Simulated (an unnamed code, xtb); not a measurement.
## B2Cl2GeH4: which of two structures lies lower

We compare X, a singlet given by its coordinates, with Y, a singlet given by its coordinates. Both are isolated molecules in the gas phase, relaxed with B3LYP-D3(BJ)/def2-SVP.

X (Å):

```tsv
atom	x (Å)	y (Å)	z (Å)
B	0.7826	-0.2387	-0.8063
B	-0.7498	-0.4301	-0.1220
Cl	-2.1448	0.7342	-0.5052
Cl	0.8428	3.0414	-0.5208
Ge	0.0558	1.5131	0.8737
H	-0.9965	-1.2143	0.7520
H	1.0226	0.4696	-1.7408
H	-0.2724	-1.0192	-1.1937
H	1.6210	-0.9695	-0.3417
```

Close contacts (Å): B1–B2 1.69, B1–Ge5 2.53, B2–Cl3 1.86, B2–Ge5 2.33, Cl3–Ge5 2.71, Cl4–Ge5 2.21, B1–H7 1.20, B1–H8 1.37, B1–H9 1.21, B2–H6 1.20, B2–H8 1.31.

Y (Å):

```xyz
9

B    -0.0986    0.9689   -0.6658
B    -1.2477   -0.4075    0.1797
Cl    1.8453    0.5158   -0.4769
Cl   -0.1482   -1.8639    1.0051
Ge    0.2203   -1.1165   -1.2950
H    -1.7270    0.2594    1.0493
H    -2.0537   -0.9899   -0.5307
H    -0.3501    1.8898    0.0548
H    -0.2558    1.1822   -1.8582
```

Close contacts (Å): B1–B2 1.98, B1–Cl3 2.00, B1–Ge5 2.20, B2–Cl4 2.00, B2–Ge5 2.20, Cl3–Ge5 2.44, Cl4–Ge5 2.45, B1–H8 1.20, B1–H9 1.22, B2–H6 1.20, B2–H7 1.22.

**Question.** Estimate which is lower in electronic energy at CCSD(T)/def2-SVP + ΔMP2/def2-TZVPP, and by roughly how much.

**Answer.** The CCSD(T)/def2-SVP + ΔMP2/def2-TZVPP calculation puts structure X lower, by 38.8 kJ/mol.

The same difference at several levels:

| level | geometry | E(Y) − E(X) (kJ/mol) | departure from the last row (kJ/mol) | job, with rough time for the two |
| --- | --- | --- | --- | --- |
| B3LYP-D3(BJ)/def2-SVP | B3LYP-D3(BJ)/def2-SVP | +48.1 | +9.2 | optimisation, 2.1 min |
| HF/def2-SVP | B3LYP-D3(BJ)/def2-SVP | +67.8 | +29.0 | part of the CCSD(T) run |
| MP2/def2-SVP | B3LYP-D3(BJ)/def2-SVP | +48.1 | +9.3 | part of the CCSD(T) run |
| CCSD(T)/def2-SVP | B3LYP-D3(BJ)/def2-SVP | +50.5 | +11.7 | single point |
| CCSD(T)/def2-SVP + ΔMP2/def2-TZVPP | B3LYP-D3(BJ)/def2-SVP | +38.8 |  | single point, 59 s |

The levels shown agree on the order. The largest departure from CCSD(T)/def2-SVP + ΔMP2/def2-TZVPP is that of HF/def2-SVP, 29.0 kJ/mol. Levels run at GFN2-xTB geometries aren't shown. The last row adds to CCSD(T) the change of the MP2 difference between the two basis sets, here −11.7 kJ/mol.

With harmonic frequencies from B3LYP-D3(BJ)/def2-SVP (ideal gas, rigid rotor, one conformer each, 298.15 K, 1 atm): on the last row, ΔE + ΔZPE = +35.7 kJ/mol. A mode under 50 cm⁻¹ makes harmonic enthalpies and free energies unreliable, so none is given.

The correlated steps freeze 21 core orbitals; the filled d shell of Ge is correlated, in a basis made for valence electrons. Programs: unnamed code; the last row on 2 threads of Intel(R) Xeon(R) Platinum 8488C (Sapphire Rapids) on a shared host.

Run times: 14 timed runs behind this (inputs of 9 atoms), on 2 threads of Intel Xeon Platinum 8488C (Sapphire Rapids). The machines were shared, so the times are rough. The unnamed code was a development build.
